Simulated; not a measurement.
A structure drawn as `C[SiH2][GeH2][SH]`, with this starting geometry:

```xyz
12

C    -1.416    0.560   -0.925
Si    0.116    1.027   -0.080
Ge    1.325   -0.892    0.279
S     0.208   -2.358    1.419
H    -1.257    0.081   -1.908
H    -2.087    1.498   -1.121
H    -2.031   -0.135   -0.319
H    -0.163    1.637    1.177
H     0.896    1.999   -0.943
H     1.721   -1.513   -1.107
H     2.660   -0.515    1.030
H     0.028   -1.390    2.495
```

Charge 0, multiplicity 1.

Task: Does it keep its bonds when the program relaxes it at PBE-D4/def2-SVP and then PBE0-D4/def2-TZVP?

Result: Yes, every drawn bond is still there and no new one forms.

Task: Give the relaxed structure. (Estimate.)

Result: The calculation gave: 
Z-matrix (Å, degrees):
```
C
Si 1 1.871
H 1 1.092 2 110.7
H 1 1.092 2 110.9 3 -120.3
H 1 1.092 2 110.1 3 119.5
Ge 2 2.381 1 109.7 3 -64.7
H 2 1.490 1 110.9 3 177.5
H 2 1.490 1 111.4 3 57.2
S 6 2.240 2 107.7 1 -56.7
H 6 1.539 2 113.1 1 56.6
H 6 1.541 2 114.2 1 -178.6
H 9 1.343 6 94.5 2 -55.9
```
No frequency check was run.

Atoms count as bonded under 1.1 times the sum of their covalent radii (H–H under 0.85 Å, pairs among N, O and F under 1.55 Å), and a drawn bond as lost past 1.3 times.

Wall time of a run on this molecule (12 atoms): PBE0-D4/def2-TZVP relaxation, 46 s. It ran on 4 threads of Arm Neoverse V1. The host was shared with other jobs. The program was a development build.
